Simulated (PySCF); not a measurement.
Constitutional and geometric isomers with formula C2H7BO. All species are isolated molecules in the gas phase. One relaxed conformer stands for each flexible species; it need not be the lowest. Strings in code marks are SMILES.

The four lowest singlet excitations (Tamm–Dancoff). The numbers are results of B3LYP-D3(BJ)/def2-TZVP // PBE0-D4/def2-TZVP (PySCF), not measurements. B3LYP has the VWN-RPA correlation part, as in Gaussian. Excitations are Tamm–Dancoff values on a coarser integration grid. The basis has no diffuse functions, so Rydberg states are missing or too high.

```
state  energy (eV)  wavelength (nm)  oscillator strength
-----  -----------  ---------------  -------------------
S1            7.18              173                0.000
S2            7.55              164                0.058
S3            8.62              144                0.009
S4            8.74              142                0.001
```

Problem. Name which member gives these states.
A) `CB(C)O` (C–B–O–H torsion 2°)
B) `CBOC` (C–B–O–C torsion 180°)
C) `CCBO` (C–C–B–O torsion 0°, C–B–O–H torsion 0°)
D) `CBCO` (C–B–C–O torsion -179°, B–C–O–H torsion -1°)

Solution. A, `CB(C)O` (C–B–O–H torsion 2°)
